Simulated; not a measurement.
Reactions of CH₇FOSi₂ (`CO[SiH2][SiH2]F`).

Isolated molecules relaxed with PBE0-D4/def2-TZVP; ΔE leaves out vibrations. CBS: MP2 limit from def2 TZ/QZ plus the TZ coupled-cluster correction, frozen cores. This one scheme is used for every species, atoms too. For atomizations the MP2-based limit and the directly extrapolated one differ by several kJ/mol either way, and by 10 to 25 for some Ge, Se and Sn compounds, so smaller differences from it don't rank the levels. Functionals use def2-TZVPP. Open shells (•) are unrestricted, without spin–orbit coupling. Spin–orbit coupling would lower the free atoms: a little for C, F, O, Si. Elements past krypton have def2 core potentials. For Ga, I outer-core shells are correlated without core-valence functions, so the limit isn't a true one: a few kJ/mol of doubt a bond, and 10 to 20 or more in all where bonds break to atoms. Scalar relativity is left out up to krypton. Each species was taken in one conformer, which may not be the lowest. Close contacts that the SMILES don't draw, and that count in the energies: Ga···O 2.24 Å in `O[SiH2][CH2][GaH2]`.

```
                                                                           reaction  CCSD(T)/CBS(def2) (kJ/mol)
                                   `CO[SiH2][SiH2]F` + HI → `F[SiH2]I` + `CO[SiH3]`                        -104
                                   `CO[SiH2][SiH2]F` + H₂ → `F[SiH2][SiH3]` + CH₃OH                          60
                                  `CO[SiH2][SiH2]F` + NH₃ → `CO[SiH2][SiH2]N` + H–F                           ?
                               `CO[SiH2][SiH2]F` + `BC` → `CB[SiH2][SiH2]F` + CH₃OH                          88
                             `CO[SiH2][SiH2]F` + `C=C` → `C=C[SiH2][SiH2]F` + CH₃OH                          80
                                    `CO[SiH2][SiH2]F` → C• + F• + 7 H• + O• + 2 Si•                           ?
                `CO[SiH2][SiH2]F` + `F[SiH](F)S` → `CO[SiH2]S[SiH](F)F` + `F[SiH3]`                         -91
                                  `CO[SiH2][SiH2]F` + H₂O → `CO[SiH2][SiH2]O` + H–F                          39
`CO[SiH2][SiH2]F` + `O[SiH2][CH2][GaH2]` → `O[SiH2][SiH2][SiH2]F` + `CO[CH2][GaH2]`                         221
                                              `CO[SiH2][SiH2]F` → `O[SiH2]C[SiH2]F`                           ?
```

(1) Fill in the missing values. (An estimate is asked.)

Largest T1 diagnostic: 0.013, for `CB[SiH2][SiH2]F`.

Results:

(1) Computed: `CO[SiH2][SiH2]F` + NH₃ → `CO[SiH2][SiH2]N` + H–F: +80.3 kJ/mol; `CO[SiH2][SiH2]F` → C• + F• + 7 H• + O• + 2 Si•: +4227.2 kJ/mol; `CO[SiH2][SiH2]F` → `O[SiH2]C[SiH2]F`: -131.7 kJ/mol.

Wall-clock times of runs on species here (2 to 14 atoms): PBE0-D4/def2-TZVPP single point (23 runs), 0.05 to 5.5 s each on 2 to 4 threads, plus one NVIDIA H100 GPU for one of the runs; CCSD(T)/def2-TZVPP single point (23 runs), 0.1 s to 6.6 min each on 2 to 4 threads, plus one NVIDIA H100 GPU for 2 of the runs; PBE0-D4/def2-TZVP relaxation (23 runs), 0.15 s to 1.9 min each on 2 to 4 threads, plus one NVIDIA H100 GPU for 2 of the runs; PBE0-D4/def2-TZVP vibrational analysis (19 runs), 0.15 s to 3.4 min each on 2 to 4 threads, plus one NVIDIA H100 GPU for one of the runs. They ran on various AMD EPYC, Arm Neoverse and Intel Xeon processors (where recorded). Some hosts and some GPUs were shared, and the program was a development build.
